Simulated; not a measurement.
Program: an electronic-structure code.

input.yaml

```yaml
crystal:
  periodic: [false, false, false]
  atoms:
    - { symbol: S, position_ang: [-1.636821, -0.076642, 1.218951] }
    - { symbol: Si, position_ang: [-0.038146, 0.017612, -0.010149] }
    - { symbol: Se, position_ang: [1.995025, -0.707197, 0.10441] }
    - { symbol: H, position_ang: [-0.320047, 0.766227, -1.313213] }
magnetization:
  spin_polarized: true
  initial_magnetization: 1
total_charge: -1
basis:
  gaussian: { orbitals: def2-SVP }
hamiltonian:
  xc: pbe
  dispersion: d4
md:
  timestep: 0.25
  n_steps: 25
  ensemble: nvt_langevin
  temperature: 200.0
  initial_velocities: maxwell_boltzmann
  seed: 496264
  friction: 0.02
  masses: [{ species: H, mass: 2.014 }]
scf:
  lower_state_search: "off"
```

Launched with:

```bash
$ dft run input.yaml --threads 1 --pin off --max-ram 2048MiB --backend cpu --events-out ev --progress --plain --runs-dir out
```

Problem. What happens when this is run?

Solution. The input was rejected before any iteration.

```
Error: a molecule whose nuclei and cores have a total charge of 65 cannot have a net charge of -1 together with 1 unpaired electrons
```

The PBE-D4/def2-SVP dynamics run behind this (4 atoms in its input) lasted 0.03 s of wall time on one thread of Arm Neoverse V1. The host was shared, and the program was a development build.
